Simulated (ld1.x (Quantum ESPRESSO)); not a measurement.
## Tm: TM pseudisation with LDA (PZ), fully relativistic reference atom.

The input file (ld1.x (Quantum ESPRESSO) 7.5):

```
&input
   title='Tm', zed=69., rel=2, dft='PZ', iswitch=3,
   config='[Xe] 4f13 5d0 6s1 6p1', rel_dist='average',
   nld=5, rlderiv=3.05, eminld=-6.0, emaxld=5.0, deld=0.02
 /
 &inputp
   pseudotype=2, tm=.true., lloc=0,
   nlcc=.false.,
   file_pseudopw='Tm.UPF', file_wfcaegen='ae.wfc', file_wfcncgen='nc.wfc', file_beta='beta', file_chi='chi'
 /
3
5P  2  1   6.00   0.00  2.10  2.10  0.0
5D  3  2   0.00   0.00  2.80  2.80  0.0
5S  1  0   2.00   0.00  1.45  1.45  0.0
 &test
   configts(1)='5s2 5p6 5d0 6s1 6p1'
 /
```

Command:

```bash
ld1.x < Tm.in > Tm.out
```

The program printed (shortened: banner, matrices, multipoles, cross overlaps and the repeated all-electron block are left out):

```
[... start of the log left out ...]
      Wfc   5D  rcut= 2.832  Using Troullier-Martins method

      Wfc   5D  rcut= 2.832  Using Troullier-Martins method

       Warning: n=3, l=1 expected 1 nodes, found 2
       Setting wfc to zero for this iteration
       (This warning will only be printed once per wavefunction)

     ------------------- End of pseudopotential generation -------------------

 state nlj           4           3   2.5000000000000000       not converged
 state nlj           4           3   3.5000000000000000       not converged
 state nlj           4           3   2.5000000000000000       not converged
 state nlj           4           3   3.5000000000000000       not converged
 classical turning point too close to mesh           5           2           2
 classical turning point too close to mesh           5           2          -3
 classical turning point too close to mesh           6           1           1
 classical turning point too close to mesh           6           1          -2
 classical turning point too close to mesh           4           3           3
 classical turning point too close to mesh           4           3          -4
     Computing logarithmic derivative in   3.03334

       Warning: n=2, l=1 expected 0 nodes, found 1
       Setting wfc to zero for this iteration
       (This warning will only be printed once per wavefunction)

       Warning: n=2, l=0 expected 1 nodes, found 0
       Setting wfc to zero for this iteration
       (This warning will only be printed once per wavefunction)

 %%%%%%%%%%%%%%%%%%%%%%%%%%%%%%%%%%%%%%%%%%%%%%%%%%%%%%%%%%%%%%%%%%%%%%%%%%%%%%
     Error in routine run_pseudo (1):
     Errors in PS-KS equation
 %%%%%%%%%%%%%%%%%%%%%%%%%%%%%%%%%%%%%%%%%%%%%%%%%%%%%%%%%%%%%%%%%%%%%%%%%%%%%%

     stopping ...
```

The run stopped because the pseudo-atom solver did not find the valence states with the expected number of nodes, which is the usual sign of a ghost state.

The run took about 1.2 s on one core of a shared server CPU.
